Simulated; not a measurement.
Input:

Input:
```yaml
crystal:
  periodic: [false, false, false]
  atoms:
    - {symbol: B, position_ang: [0.75463725, 0.20854978, 0.04226581]}
    - {symbol: N, position_ang: [-0.50761348, -0.14028287, -0.02843047]}
    - {symbol: H, position_ang: [1.87925560, 0.51934666, 0.10525356]}
    - {symbol: H, position_ang: [-1.28046013, 0.52232676, 0.05508646]}
    - {symbol: H, position_ang: [-0.81868737, -1.10244223, -0.17265575]}
basis:
  gaussian:
    orbitals: 6-31G
total_charge: 1
magnetization: {spin_polarized: false}
correlation: {method: ccsd_t, electrons: outside_noble_gas}
```

**Question.** What final total energy does it print?

**Answer.** -80.75890 Eh (CCSD(T)/6-31G). The basis has 24 functions.
